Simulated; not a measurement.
`N#CC(C#N)=C(C#N)C#N` + NH₃ → `N#CN` + `N#CC=C(C#N)C#N` at 400 K and 1 bar (substitution at a C–C bond).

Isolated molecules relaxed with PBE0-D4/def2-TZVP; ΔE leaves out vibrations. CBS: MP2 limit from def2 TZ/QZ plus the TZ coupled-cluster correction, frozen cores. This one scheme is used for every species. Each species was taken in one conformer, which may not be the lowest.

| species | CCSD(T)/CBS energy (Eh) | H − E (kJ/mol) | S (J/(mol·K)) |
| --- | --- | --- | --- |
| `N#CC(C#N)=C(C#N)C#N` | -446.98678 | 164.8 | 426.8 |
| NH₃ | -56.50880 | 104.2 | 203.1 |
| `N#CN` | -148.62764 | 107.5 | 263.6 |
| `N#CC=C(C#N)C#N` | -354.86969 | 161.6 | 390.0 |

H − E and S are ideal-gas, rigid-rotor, harmonic terms from PBE0-D4/def2-TZVP, for one conformer and one mirror image of each species. 1 Eh = 2625.50 kJ/mol, R = 8.31446 J/(mol·K).

Task: By hand: ΔE, ΔH, ΔS and ΔG.

Result: ΔE = (-148.62764) + (-354.86969) − (-446.98678) − (-56.50880) = -0.00175 Eh = -4.6 kJ/mol. Δ(H − E) = 107.5 + 161.6 − 164.8 − 104.2 = 0.1, so ΔH = -4.5 kJ/mol. ΔS = 263.6 + 390.0 − 426.8 − 203.1 = 23.7 J/(mol·K). ΔG = -4.5 − 400 × (23.7)/1000 = -14.0 kJ/mol.

Task: By hand: the equilibrium constant, and the temperature at which ΔG would vanish if ΔH and ΔS stayed fixed.

Result: log₁₀ K = −ΔG/(RT ln 10) = 1.8. ΔH and −TΔS have one sign here, so there is no such temperature.

TΔS isn't small against ΔH here. A doubt of 5 kJ/mol in ΔE shifts log₁₀ K by 0.7 here. Other conformers and mirror images would add mixing entropy, several J/(mol·K) or more a flexible species. These are equilibria of isolated gas molecules and say nothing of rates. Largest T1 diagnostic: 0.015 (customary marks: 0.02 for closed shells, 0.045 for open ones).

Wall-clock times of runs on species here (4 to 10 atoms): PBE0-D4/def2-TZVP relaxation (4 runs), 2.4 to 31 s each on 2 to 4 threads, plus one NVIDIA H100 GPU for one of the runs; PBE0-D4/def2-TZVP vibrational analysis (4 runs), 7.5 s to 3.1 min each on 2 to 4 threads, plus one NVIDIA H100 GPU for one of the runs. They ran on various AMD EPYC and Arm Neoverse processors. The hosts and some GPUs were shared with other jobs. The program was a development build.
